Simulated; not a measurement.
Values are calculated unless marked as measured or tabulated.
All-electron atom: Hs+ in [Hg] 5f14 6p5 6d5 7s2 7p1 (not the ground configuration).

Level of theory: scalar-relativistic Kohn-Sham, PBEsol, spin-polarised, spherical densities, point nucleus; open shells are filled with parallel spins first (spin-orbit coupling, left out, can overturn this in heavy ions) (a radial shooting solver on a logarithmic mesh with Libxc functionals).

Energy parts (eV):
| part | energy |
|---|---|
| total | -1159566.69 |
| kinetic | 1508856.67 |
| electron-nucleus | -3067075.53 |
| Hartree | 415735.41 |
| exchange-correlation | -17083.24 |

Orbitals (lengths in bohr, moments of r in powers of bohr; <r^-3> diverges for s and p1/2):
orbital,occ.,eigenvalue (eV),<r^-3>,<r^4>
1s up,1,-175123.3,-,7.701e-08
1s down,1,-175123.2,-,7.701e-08
2s up,1,-35035.70,-,9.628e-06
2s down,1,-35035.50,-,9.628e-06
2p up,3,-26835.88,97650,0.00001108
2p down,3,-26835.68,97650,0.00001108
3s up,1,-9295.280,-,0.0003420
3s down,1,-9295.170,-,0.0003420
3p up,3,-7099.463,25300,0.0004877
3p down,3,-7099.351,25300,0.0004877
3d up,5,-5693.953,2336,0.0003893
3d down,5,-5693.797,2336,0.0003893
4s up,1,-2605.617,-,0.006456
4s down,1,-2605.417,-,0.006456
4p up,3,-1895.711,7219,0.01020
4p down,3,-1895.518,7219,0.01020
4d up,5,-1360.447,625.2,0.01242
4d down,5,-1360.228,625.2,0.01242
4f up,7,-848.0299,146.3,0.01164
4f down,7,-847.8222,146.3,0.01163
5s up,1,-658.8245,-,0.09673
5s down,1,-658.3769,-,0.09674
5p up,3,-425.6730,2000,0.1750
5p down,3,-425.2703,1999,0.1747
5d up,5,-234.5890,150.1,0.3126
5d down,5,-234.1287,150.2,0.3101
5f up,7,-59.5126,23.37,0.9968
5f down,7,-58.4829,23.74,0.9420
6s up,1,-122.5046,-,1.893
6s down,1,-120.4240,-,1.835
6p up,3,-63.6264,362.7,4.882
6p down,2,-60.2771,374.9,4.761
6d up,5,-19.3013,15.58,24.47
6d down,0,-15.4656,15.22,28.81
7s up,1,-19.3111,-,66.31
7s down,1,-16.3140,-,78.63
7p up,1,-9.1271,41.28,273.5
7p down,0,-7.3327,33.10,363.6

The highest occupied level is 7p up at -9.127 eV. The configuration is held as typed, so some empty levels lie below it. The density falls to 0.001 e/bohr^3 at r = 4.57 bohr. Spin moment in Bohr magnetons: 7. Summed over all electrons, <r^2> = 78.80 bohr^2, which gives a Langevin (diamagnetic) susceptibility term of -62.4 x 10^-6 cm^3/mol.

Run time: the run behind this needed 0.5 s of wall time on one thread (processor not recorded).
